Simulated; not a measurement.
Program: an electronic-structure code. Geometries: PBE0-D4/def2-TZVP. ΔE: electronic, gas phase. CBS: MP2 limit from def2 TZ/QZ plus the TZ coupled-cluster correction, frozen cores. DFT in def2-TZVPP. B3LYP here is the variant with VWN-RPA as its local correlation; programs differ in this. Each species was taken in one conformer, which may not be the lowest. Close contacts that the SMILES don't draw, and that count in the energies: Cl···Al 2.57 Å in `O[Si](F)([AlH2])CCl`.

`O[Si](F)([AlH2])CCl` + `CC(N)=S` → `CC(=S)[NH][AlH2]` + `O[SiH](F)CCl`  (cleavage of the Al–Si bond)

Problem. Is it downhill or uphill in electronic energy at CCSD(T)/CBS, and by how much? (Estimate.)

Solution. Computed: Downhill: ΔE = -0.93 eV.

Problem. What do these levels give: r2SCAN-D4, ωB97X-V, B2PLYP, r2SCAN, PBE0, B3LYP, HF/def2-TZVPP, MP2/def2-TZVPP, SCS-MP2/def2-TZVPP, CCSD(T)/def2-TZVPP, MP2/def2-QZVPP, CCSD/CBS(def2)? (Estimate.)

Solution. The calculation gave: r2SCAN-D4 -0.84, ωB97X-V -0.84, B2PLYP -0.97, r2SCAN -0.84, PBE0 -0.72, B3LYP -0.91, HF/def2-TZVPP -1.10, MP2/def2-TZVPP -1.04, SCS-MP2/def2-TZVPP -1.06, CCSD(T)/def2-TZVPP -0.96, MP2/def2-QZVPP -1.02, CCSD/CBS(def2) -0.95 eV.

Largest T1 diagnostic among the species: 0.017.

From PBE to PBE0 (25 % exact exchange), in def2-TZVPP and without D4, ΔE moves by −0.06 eV. In def2-TZVPP, CCSD(T) changes the Hartree–Fock value by +0.14 eV (the triples alone add +0.02 eV) and MP2 changes it by +0.06 eV.

Wall-clock times of runs on species here (9 to 11 atoms): PBE0-D4/def2-TZVPP single point (4 runs), 2.5 to 6 s each; wB97X-V/def2-TZVPP single point (4 runs), 6.5 to 14 s each; PBE0-D4/def2-TZVP relaxation (4 runs), 29 s to 1.9 min each; CCSD(T)/def2-TZVPP single point (4 runs), 66 s to 7 min each. They ran on 2 to 4 threads of Arm Neoverse V1 or Arm Neoverse V2. The hosts were shared with other jobs. The program was a development build.
